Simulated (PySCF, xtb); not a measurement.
Al(H)(OMe)(SMe) (C₂H₇AlOS), SMILES [O]([AlH][S]C)C.

GFN2-xTB (xtb 6.7.1) at its own geometry gives an orbital gap of 3.64 eV and a dipole moment of 3.40 D.

Geometry optimised at ωB97X-D3(BJ)/def2-SVP. The structure was generated by enumeration; whether it is a known compound was not checked. The values are those of a single conformer.

Q: What does PBE/def2-TZVP (PySCF) give? (The exact figures need the calculation; the answer reports its results.)

A: gap 4.62 eV (levels -5.84 and -1.22 eV), dipole 1.75 D.
